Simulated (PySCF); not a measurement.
def2 core potentials replace the inner electrons of Sn.

Excitations are Tamm–Dancoff values on a coarser integration grid. The basis has no diffuse functions, so Rydberg states are missing or too high.

Z-matrix (Å, degrees):
```
Sn
O 1 1.9758
C 2 1.4019 1 122.06
H 3 1.1037 2 108.81 1 154.67
H 3 1.1052 4 107.76 2 122.92
H 3 1.1073 4 107.37 5 115.69
O 1 1.9847 2 103.04 3 -30.64
C 7 1.4004 1 121.77 2 145.14
H 8 1.1038 7 108.97 1 -152.87
H 8 1.1064 9 107.58 7 -123.24
H 8 1.1075 9 107.28 10 -115.21
O 1 1.9855 2 109.25 3 81.06
C 12 1.3997 1 120.88 2 -33.91
H 13 1.1035 12 108.72 1 176.68
H 13 1.1069 14 107.40 12 122.40
H 13 1.1081 14 107.23 15 115.22
C 1 2.1335 2 109.47 3 -157.98
H 17 1.1006 1 106.17 2 82.22
H 17 1.1006 18 107.54 1 -113.58
C 17 1.5225 18 112.25 19 -123.93
H 20 1.1001 17 111.72 18 -61.24
H 20 1.1005 21 107.49 17 122.85
H 20 1.1018 21 107.74 22 115.45
```
Charge 0, spin multiplicity 1.

Problem. Estimate the dipole moment, brightest of the four lowest singlets (TDA), HOMO–LUMO gap, electron reorganisation energy (four-point) and adiabatic ionisation energy (no zero-point term) that CAM-B3LYP-D3(BJ)/def2-SVP // PBE0-D3(BJ)/def2-SVP (PySCF) returns for this input.

Solution. 
```json
{
  "dipole_moment": "0.242 e·Å",
  "brightest of the four lowest singlets (TDA)": "6.55 eV",
  "HOMO–LUMO gap": "9.29 eV",
  "electron reorganisation energy (four-point)": "3.305 eV",
  "adiabatic ionisation energy (no zero-point term)": "8.71 eV"
}
```
